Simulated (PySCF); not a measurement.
# Correlation energy of Lr⁹¹⁺ (lawrencium, charge +91)

[Ne] 3s2, closed-shell 1S. Calculation: PySCF 2.14, in an uncontracted even-tempered set (16 s from 38 bohr⁻², ratio 2.5; 13 p from 49 bohr⁻², ratio 2.5; 4 d from 180 bohr⁻², ratio 2.7; 4 f from 260 bohr⁻², ratio 2.7); the spin-free X2C one-electron Hamiltonian (Gaussian nucleus). Frozen: 1s2; 10 electrons correlated; the 18 highest virtual orbitals of each spin left out.

| level | correlation energy (mhartree) |
| --- | --- |
| CCSD | -520.31 |
| (T) | -0.10 |
| CCSD(T) | -520.41 |

Diagnostics: T1 = 3.7e-05, D1 = 0.0001, largest double amplitude 0.013.

Is a single reference adequate?

Yes, within this model without spin-orbit coupling: T1 lies below 0.03 and no double amplitude reaches 0.07.

At this charge the one-electron X2C treatment keeps the bare 1/r₁₂, with no two-electron picture change or Breit term. The effect here is smaller than on the frozen 1s shell; and a scalar Hamiltonian misses the large spin-orbit splitting of the p shells, which matters for ns² → np² pairs.
